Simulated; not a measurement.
The same substitution along the group F, Cl, Br.

Program: an electronic-structure code. Geometries: PBE0-D4/def2-TZVP. ΔE: electronic, gas phase. CCSD(T)/CBS adds triple-zeta CCSD(T) − MP2 to the extrapolated MP2 energy (def2 sets, frozen cores). This one scheme is used for every species. DFT in def2-TZVPP. B3LYP here is the variant with VWN-RPA as its local correlation; programs differ in this. For Br outer-core shells are correlated without core-valence functions, which leaves a few kJ/mol of doubt a bond. Scalar relativity is left out up to krypton. Each species was taken in one conformer, which may not be the lowest.

```
                                                                         reaction  CCSD(T)/CBS(def2) (eV)
  `[F][AlH][CH2][SiH3]` + `[CH3][AlH][OH]` → `[CH3][AlH][O]C[SiH3]` + `[F][AlH2]`                       ?
`[SiH3][CH2][AlH][Cl]` + `[CH3][AlH][OH]` → `[CH3][AlH][O]C[SiH3]` + `[AlH2][Cl]`                    1.42
`[SiH3][CH2][AlH][Br]` + `[CH3][AlH][OH]` → `[CH3][AlH][O]C[SiH3]` + `[AlH2][Br]`                    1.43
```

(1) Fill in the missing values. (An estimate is asked.)

Largest T1 diagnostic: 0.012, for `[CH3][AlH][O]C[SiH3]`.

Results:

(1) The program gave: `[F][AlH][CH2][SiH3]` + `[CH3][AlH][OH]` → `[CH3][AlH][O]C[SiH3]` + `[F][AlH2]`: +1.41 eV.

Wall-clock times of runs on species here (4 to 14 atoms): PBE0-D4/def2-TZVPP single point (8 runs), 0.3 to 8.5 s each; CCSD(T)/def2-TZVPP single point (8 runs), 0.6 s to 17 min each. They ran on 2 to 4 threads of various AMD EPYC, Arm Neoverse and Intel Xeon processors (where recorded). Some hosts were shared, so the times are rough. The program was a development build.
